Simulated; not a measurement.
Lr19+, 84 electrons, occupied as [Hg] 5f4.

Method: Dirac Kohn-Sham, PBE, spin-unpolarised, spherical densities, point nucleus; open shells are shared between the two j in proportion to 2j + 1; computed with a radial shooting solver on a logarithmic mesh with Libxc functionals.

Energy parts (eV):
part                       energy
total                 -1024957.38
kinetic                1364333.92
electron-nucleus      -2711884.37
Hartree                 338313.91
exchange-correlation    -15720.85

Orbitals (lengths in bohr, moments of r in powers of bohr):
orbital	occ.	eigenvalue (eV)	<1/r>	<r>
1s1/2	2	-154276.8	154.8	0.01138
2s1/2	2	-30482.35	40.21	0.04689
2p1/2	2	-29482.63	39.97	0.03730
2p3/2	4	-22636.70	26.01	0.04919
3s1/2	2	-8276.578	14.34	0.1231
3p1/2	2	-7827.908	14.19	0.1149
3p3/2	4	-6203.540	10.48	0.1360
3d3/2	4	-5537.428	10.38	0.1165
3d5/2	6	-5233.975	9.735	0.1225
4s1/2	2	-2548.973	6.141	0.2647
4p1/2	2	-2341.531	6.011	0.2615
4p3/2	4	-1893.037	4.743	0.3012
4d3/2	4	-1577.834	4.574	0.2939
4d5/2	6	-1499.767	4.346	0.3050
4f5/2	6	-1085.362	4.120	0.2858
4f7/2	8	-1063.184	4.035	0.2910
5s1/2	2	-908.2189	2.837	0.5281
5p1/2	2	-820.4153	2.725	0.5407
5p3/2	4	-695.5027	2.255	0.6144
5d3/2	4	-567.1866	2.076	0.6506
5d5/2	6	-547.4850	1.992	0.6716
6s1/2	2	-421.6043	1.435	0.9859
5f5/2	1.71429	-394.6715	1.708	0.7527
5f7/2	2.28571	-390.2301	1.681	0.7626
6p1/2	0	-386.0696	1.364	1.029
6p3/2	0	-346.4509	1.187	1.141
7s1/2	0	-247.7127	0.8675	1.615

The highest occupied level is 5f7/2 at -390.23 eV. For comparison, the ionisation energy in NIST's Atomic Spectra Database is 431 eV (theoretical). In exact Kohn-Sham theory the highest level is minus the ionisation energy, but local and semilocal functionals leave it too shallow, through self-interaction and a potential that decays too fast; potentials with the right tail come closer. Summed over all electrons, <r^2> = 16.16 bohr^2, which gives a Langevin (diamagnetic) susceptibility term of -12.8 x 10^-6 cm^3/mol. The density falls to 0.001 e/bohr^3 at r = 1.94 bohr.

Beside tabulated values, note that spin-unpolarised runs miss the spin-polarisation part of the exchange energy of open shells.

Run time: the calculation behind this took 0.19 s on one thread (processor not recorded).
